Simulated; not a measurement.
# Molecular dynamics of C$_{3}$H$_{12}$BN

The input (input.yaml):

```yaml
crystal:
  periodic: [false, false, false]
  atoms:
    - { symbol: B, position_ang: [-0.794616, -0.453855, 0.693637] }
    - { symbol: "N", position_ang: [-0.03114, 0.355853, -0.423376] }
    - { symbol: C, position_ang: [-0.203949, -0.076697, -1.803892] }
    - { symbol: C, position_ang: [0.078623, 1.798848, -0.255177] }
    - { symbol: H, position_ang: [-1.463225, -1.343984, 0.280058] }
    - { symbol: H, position_ang: [-1.221335, 0.215037, 1.57729] }
    - { symbol: H, position_ang: [0.65387, -0.451007, 0.427128] }
    - { symbol: C, position_ang: [0.718554, -1.319046, 1.463937] }
    - { symbol: H, position_ang: [-0.129828, -1.157323, -1.861533] }
    - { symbol: H, position_ang: [-1.178823, 0.215854, -2.198791] }
    - { symbol: H, position_ang: [0.566917, 0.356284, -2.43736] }
    - { symbol: H, position_ang: [0.856464, 2.199036, -0.901698] }
    - { symbol: H, position_ang: [-0.859356, 2.30518, -0.491936] }
    - { symbol: H, position_ang: [0.332911, 2.028783, 0.773717] }
    - { symbol: H, position_ang: [0.018176, -1.789767, 2.146828] }
    - { symbol: H, position_ang: [1.230811, -2.121246, 0.937401] }
    - { symbol: H, position_ang: [1.426048, -0.761848, 2.073864] }
basis:
  gaussian: { orbitals: "6-31G" }
hamiltonian:
  xc: { name: BHLYP }
md:
  timestep: 0.5
  n_steps: 200
  ensemble: nve
  temperature: 100.0
  initial_velocities: maxwell_boltzmann
  seed: 6434
```

Launched with:

```bash
$ dft run input.yaml --threads 1 --pin off --max-ram 2048MiB --backend cpu --events-out ev --progress --plain --runs-dir out
```

It starts at the highest image of a converged band. Of that band: The profile has 2 maxima (images 3, 5) with wells between them (image 4): this band takes more than one step, which may be the mechanism or a detour left from its start path. Neighbouring images differ by up to 2.4 eV, so the band resolves the path poorly. A vibrational analysis at the climbing image gives one clearly imaginary mode, 1671i cm⁻¹: a first-order saddle point.

Output, in part (one step line in 4, the closing report, with atoms numbered from 0):

```
md step     0: t =     0.00 fs  T =   100.0 K  F+E_penalty+E_count = -5465.89374185 eV  E_kin = 0.193890 eV  conserved = -5465.69985185 eV  (24 SCF iters)
md step     4: t =     2.00 fs  T =    65.7 K  F+E_penalty+E_count = -5465.82617636 eV  E_kin = 0.127381 eV  conserved = -5465.69879502 eV  (25 SCF iters)
md step     8: t =     4.00 fs  T =    51.4 K  F+E_penalty+E_count = -5465.79847412 eV  E_kin = 0.099632 eV  conserved = -5465.69884189 eV  (22 SCF iters)
md step    12: t =     6.00 fs  T =    60.1 K  F+E_penalty+E_count = -5465.81596487 eV  E_kin = 0.116571 eV  conserved = -5465.69939361 eV  (25 SCF iters)
md step    16: t =     8.00 fs  T =    52.4 K  F+E_penalty+E_count = -5465.80010245 eV  E_kin = 0.101599 eV  conserved = -5465.69850391 eV  (25 SCF iters)
md step    20: t =    10.00 fs  T =    93.1 K  F+E_penalty+E_count = -5465.87986935 eV  E_kin = 0.180483 eV  conserved = -5465.69938669 eV  (26 SCF iters)
md step    24: t =    12.00 fs  T =   117.5 K  F+E_penalty+E_count = -5465.92679512 eV  E_kin = 0.227738 eV  conserved = -5465.69905712 eV  (24 SCF iters)
md step    28: t =    14.00 fs  T =   145.2 K  F+E_penalty+E_count = -5465.98086594 eV  E_kin = 0.281557 eV  conserved = -5465.69930853 eV  (24 SCF iters)
md step    32: t =    16.00 fs  T =   196.5 K  F+E_penalty+E_count = -5466.07974420 eV  E_kin = 0.380996 eV  conserved = -5465.69874856 eV  (24 SCF iters)
md step    36: t =    18.00 fs  T =   317.5 K  F+E_penalty+E_count = -5466.31532175 eV  E_kin = 0.615690 eV  conserved = -5465.69963152 eV  (25 SCF iters)
md step    40: t =    20.00 fs  T =   440.0 K  F+E_penalty+E_count = -5466.55275819 eV  E_kin = 0.853076 eV  conserved = -5465.69968219 eV  (24 SCF iters)
md step    44: t =    22.00 fs  T =   549.7 K  F+E_penalty+E_count = -5466.76454119 eV  E_kin = 1.065761 eV  conserved = -5465.69878005 eV  (24 SCF iters)
md step    48: t =    24.00 fs  T =   719.4 K  F+E_penalty+E_count = -5467.09509655 eV  E_kin = 1.394755 eV  conserved = -5465.70034185 eV  (24 SCF iters)
md step    52: t =    26.00 fs  T =   841.8 K  F+E_penalty+E_count = -5467.33150039 eV  E_kin = 1.632257 eV  conserved = -5465.69924354 eV  (24 SCF iters)
md step    56: t =    28.00 fs  T =   974.5 K  F+E_penalty+E_count = -5467.58993139 eV  E_kin = 1.889535 eV  conserved = -5465.70039674 eV  (24 SCF iters)
md step    60: t =    30.00 fs  T =  1067.1 K  F+E_penalty+E_count = -5467.76864863 eV  E_kin = 2.068977 eV  conserved = -5465.69967175 eV  (24 SCF iters)
md step    64: t =    32.00 fs  T =  1142.0 K  F+E_penalty+E_count = -5467.91374977 eV  E_kin = 2.214261 eV  conserved = -5465.69948910 eV  (24 SCF iters)
md step    68: t =    34.00 fs  T =  1221.2 K  F+E_penalty+E_count = -5468.06786027 eV  E_kin = 2.367837 eV  conserved = -5465.70002330 eV  (24 SCF iters)
md step    72: t =    36.00 fs  T =  1264.0 K  F+E_penalty+E_count = -5468.15001975 eV  E_kin = 2.450697 eV  conserved = -5465.69932282 eV  (24 SCF iters)
md step    76: t =    38.00 fs  T =  1313.9 K  F+E_penalty+E_count = -5468.24778164 eV  E_kin = 2.547561 eV  conserved = -5465.70022048 eV  (24 SCF iters)
md step    80: t =    40.00 fs  T =  1329.2 K  F+E_penalty+E_count = -5468.27652356 eV  E_kin = 2.577133 eV  conserved = -5465.69939015 eV  (24 SCF iters)
md step    84: t =    42.00 fs  T =  1339.9 K  F+E_penalty+E_count = -5468.29764861 eV  E_kin = 2.597893 eV  conserved = -5465.69975524 eV  (24 SCF iters)
md step    88: t =    44.00 fs  T =  1329.4 K  F+E_penalty+E_count = -5468.27721051 eV  E_kin = 2.577533 eV  conserved = -5465.69967704 eV  (24 SCF iters)
md step    92: t =    46.00 fs  T =  1300.8 K  F+E_penalty+E_count = -5468.22148450 eV  E_kin = 2.522198 eV  conserved = -5465.69928652 eV  (24 SCF iters)
md step    96: t =    48.00 fs  T =  1289.1 K  F+E_penalty+E_count = -5468.19933620 eV  E_kin = 2.499352 eV  conserved = -5465.69998453 eV  (24 SCF iters)
md step   100: t =    50.00 fs  T =  1257.6 K  F+E_penalty+E_count = -5468.13731114 eV  E_kin = 2.438265 eV  conserved = -5465.69904602 eV  (24 SCF iters)
md step   104: t =    52.00 fs  T =  1259.4 K  F+E_penalty+E_count = -5468.14136640 eV  E_kin = 2.441817 eV  conserved = -5465.69954914 eV  (24 SCF iters)
md step   108: t =    54.00 fs  T =  1269.0 K  F+E_penalty+E_count = -5468.16011836 eV  E_kin = 2.460533 eV  conserved = -5465.69958571 eV  (24 SCF iters)
md step   112: t =    56.00 fs  T =  1267.2 K  F+E_penalty+E_count = -5468.15637693 eV  E_kin = 2.456912 eV  conserved = -5465.69946485 eV  (24 SCF iters)
md step   116: t =    58.00 fs  T =  1277.2 K  F+E_penalty+E_count = -5468.17620321 eV  E_kin = 2.476393 eV  conserved = -5465.69981001 eV  (24 SCF iters)
md step   120: t =    60.00 fs  T =  1274.6 K  F+E_penalty+E_count = -5468.17062362 eV  E_kin = 2.471387 eV  conserved = -5465.69923631 eV  (24 SCF iters)
md step   124: t =    62.00 fs  T =  1294.3 K  F+E_penalty+E_count = -5468.20919980 eV  E_kin = 2.509587 eV  conserved = -5465.69961312 eV  (24 SCF iters)
md step   128: t =    64.00 fs  T =  1315.2 K  F+E_penalty+E_count = -5468.24971326 eV  E_kin = 2.550017 eV  conserved = -5465.69969670 eV  (24 SCF iters)
md step   132: t =    66.00 fs  T =  1315.8 K  F+E_penalty+E_count = -5468.25062818 eV  E_kin = 2.551240 eV  conserved = -5465.69938784 eV  (24 SCF iters)
md step   136: t =    68.00 fs  T =  1330.2 K  F+E_penalty+E_count = -5468.27910195 eV  E_kin = 2.579060 eV  conserved = -5465.70004151 eV  (24 SCF iters)
md step   140: t =    70.00 fs  T =  1296.6 K  F+E_penalty+E_count = -5468.21339473 eV  E_kin = 2.513962 eV  conserved = -5465.69943249 eV  (24 SCF iters)
md step   144: t =    72.00 fs  T =  1276.2 K  F+E_penalty+E_count = -5468.17361287 eV  E_kin = 2.474472 eV  conserved = -5465.69914056 eV  (24 SCF iters)
md step   148: t =    74.00 fs  T =  1300.8 K  F+E_penalty+E_count = -5468.22210297 eV  E_kin = 2.522186 eV  conserved = -5465.69991651 eV  (24 SCF iters)
md step   152: t =    76.00 fs  T =  1301.1 K  F+E_penalty+E_count = -5468.22164548 eV  E_kin = 2.522695 eV  conserved = -5465.69895030 eV  (24 SCF iters)
md step   156: t =    78.00 fs  T =  1361.0 K  F+E_penalty+E_count = -5468.33852799 eV  E_kin = 2.638779 eV  conserved = -5465.69974930 eV  (24 SCF iters)
md step   160: t =    80.00 fs  T =  1395.2 K  F+E_penalty+E_count = -5468.40530994 eV  E_kin = 2.705062 eV  conserved = -5465.70024778 eV  (24 SCF iters)
md step   164: t =    82.00 fs  T =  1376.1 K  F+E_penalty+E_count = -5468.36702580 eV  E_kin = 2.668104 eV  conserved = -5465.69892171 eV  (24 SCF iters)
md step   168: t =    84.00 fs  T =  1400.6 K  F+E_penalty+E_count = -5468.41601343 eV  E_kin = 2.715570 eV  conserved = -5465.70044334 eV  (24 SCF iters)
md step   172: t =    86.00 fs  T =  1349.3 K  F+E_penalty+E_count = -5468.31537589 eV  E_kin = 2.616187 eV  conserved = -5465.69918914 eV  (24 SCF iters)
md step   176: t =    88.00 fs  T =  1330.1 K  F+E_penalty+E_count = -5468.27799026 eV  E_kin = 2.578956 eV  conserved = -5465.69903433 eV  (24 SCF iters)
md step   180: t =    90.00 fs  T =  1348.6 K  F+E_penalty+E_count = -5468.31521370 eV  E_kin = 2.614790 eV  conserved = -5465.70042387 eV  (24 SCF iters)
md step   184: t =    92.00 fs  T =  1308.7 K  F+E_penalty+E_count = -5468.23596360 eV  E_kin = 2.537468 eV  conserved = -5465.69849526 eV  (24 SCF iters)
md step   188: t =    94.00 fs  T =  1348.5 K  F+E_penalty+E_count = -5468.31495649 eV  E_kin = 2.614702 eV  conserved = -5465.70025472 eV  (24 SCF iters)
md step   192: t =    96.00 fs  T =  1338.2 K  F+E_penalty+E_count = -5468.29412169 eV  E_kin = 2.594689 eV  conserved = -5465.69943313 eV  (24 SCF iters)
md step   196: t =    98.00 fs  T =  1334.6 K  F+E_penalty+E_count = -5468.28651081 eV  E_kin = 2.587652 eV  conserved = -5465.69885913 eV  (24 SCF iters)
md step   200: t =   100.00 fs  T =  1379.3 K  F+E_penalty+E_count = -5468.37513330 eV  E_kin = 2.674411 eV  conserved = -5465.70072229 eV  (24 SCF iters)
Total energy: -5468.37534025 eV, -200.9590871562 hartree
Atom 0 at    -2.131531     0.567167    -0.420688 Å, force     0.407875    -0.699316     0.151868 eV/Å
Atom 1 at    -0.836651     0.814521    -0.919133 Å, force    -0.661075     0.393159    -0.893968 eV/Å
Atom 2 at    -0.333395     0.238624    -2.195848 Å, force    -0.650548    -0.064720     0.807137 eV/Å
Atom 3 at    -0.116417     2.036775    -0.521484 Å, force    -1.277726     0.252937     0.357988 eV/Å
Atom 4 at    -2.869336    -0.316967    -0.781798 Å, force     0.574087     0.270139    -0.335016 eV/Å
Atom 5 at    -2.529249     1.197258     0.489458 Å, force     0.038353     0.361158     0.235761 eV/Å
Atom 6 at     3.677890    -3.614632     3.290961 Å, force     0.113514    -0.276487     0.050648 eV/Å
Atom 7 at     2.776973    -3.024576     3.361507 Å, force    -0.462274    -0.865579     0.158969 eV/Å
Atom 8 at    -1.129657    -0.388017    -2.595326 Å, force     0.276520     0.120317    -0.160125 eV/Å
Atom 9 at    -0.126428     1.071704    -2.877792 Å, force     0.127850    -0.499398    -0.000299 eV/Å
Atom 10 at     0.545417    -0.394545    -2.034985 Å, force    -0.065869     0.429507    -0.103965 eV/Å
Atom 11 at     0.946926     1.900241    -0.533679 Å, force     0.448358    -0.149434     0.171990 eV/Å
Atom 12 at    -0.368907     2.870217    -1.201549 Å, force     0.227343    -0.376571     0.199702 eV/Å
Atom 13 at    -0.485361     2.312713     0.476578 Å, force     0.554735    -0.037662    -0.431252 eV/Å
Atom 14 at     2.895319    -2.188028     2.709120 Å, force    -0.180357     0.586652    -0.291657 eV/Å
Atom 15 at     1.907158    -3.634129     3.068322 Å, force     0.504468     0.357123     0.017381 eV/Å
Atom 16 at     2.638480    -2.713817     4.387690 Å, force     0.024745     0.198175     0.064837 eV/Å
Dipole moment:     0.321385     0.155660    -0.238154 e Å
```

All steps were run. The conserved energy stayed within 0.08 meV per atom of its start (net change -0.051 meV per atom), so the integration is sound. The system heated up, since it started high on the potential surface and ran downhill. A run of 0.1 ps of so small a system gives no equilibrium averages. The orbitals stay closed-shell, which can raise the energy where a bond breaks towards radicals; this wasn't checked here. Limits of this set-up: no polarisation functions.

The step under study would form B1–C8, N2–H7 and break B1–N2, H7–C8. These pairs go: B1–C8 1.91 → 7.16 Å, N2–H7 1.36 → 7.60 Å, B1–N2 1.58 → 1.41 Å, H7–C8 1.35 → 1.08 Å. In the last frame they stand as before the step (other bonds may differ from the relaxed reactants and products). It ends as C2H8BN + CH4. Pairs count as bonded within 1.25 times the sum of covalent radii (0.12 Å more for H–H).

Last frame:

```xyz
17
Properties=species:S:1:pos:R:3
B -2.131 0.567 -0.421
N -0.837 0.815 -0.919
C -0.333 0.239 -2.196
C -0.116 2.037 -0.521
H -2.869 -0.317 -0.782
H -2.529 1.197 0.489
H 3.678 -3.615 3.291
C 2.777 -3.025 3.361
H -1.130 -0.388 -2.595
H -0.126 1.072 -2.878
H 0.545 -0.395 -2.035
H 0.947 1.900 -0.534
H -0.369 2.870 -1.202
H -0.485 2.313 0.477
H 2.895 -2.188 2.709
H 1.907 -3.634 3.068
H 2.639 -2.714 4.388
```

The run took 10 min on 1 thread of Intel(R) Xeon(R) 6975P-C (Granite Rapids), on a shared host, peak memory 0.19 GiB.
